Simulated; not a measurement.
Species: No2+. Configuration: [Rn] 5f14. All-electron calculation, Dirac Kohn-Sham, Slater X-alpha with alpha = 0.825, spin-unpolarised, spherical densities, finite nucleus; Fermi nuclear charge, rms radius 5.9 fm (estimated from 0.836 A^(1/3) + 0.57 fm). Program: a radial shooting solver on a logarithmic mesh with Libxc functionals.

Normalised radial functions P(r) = r R(r) (large component), r in bohr:

```
   r/bohr * 5d3/2, o 5f5/2, + 5f7/2 (the largest magnitude, 1.4, reaches the edge; | marks zero, & curves that meet)
 0.002142                             &
 0.003326                             &
 0.005164                             &
 0.008018                             &
  0.01245                             &*
  0.01949                             & *
  0.03026                             &   *
  0.04698                             |&       *
  0.07294                             |  &       *
   0.1133                             |    * &
   0.1759                  *          |          &
   0.2731                *            |      o+
   0.4274                      &      |            *
   0.6636         o+                  |                          *
     1.03           &                 |             *
      1.6                   &         | *
    2.484                         +o  *
    3.857                            &*
```

5d3/2: eigenvalue -174.55 eV, 2 radial nodes at r = 0.132, 0.354 bohr, <r> = 0.697 bohr, 90 % of the charge inside 1.01 bohr. 5f5/2: eigenvalue -24.525 eV, 1 radial node at r = 0.352 bohr, <r> = 1.01 bohr, 90 % of the charge inside 1.61 bohr. 5f7/2: eigenvalue -22.074 eV, 1 radial node at r = 0.358 bohr, <r> = 1.04 bohr, 90 % of the charge inside 1.68 bohr.

The run behind this took 0.25 s on one thread (processor not recorded).
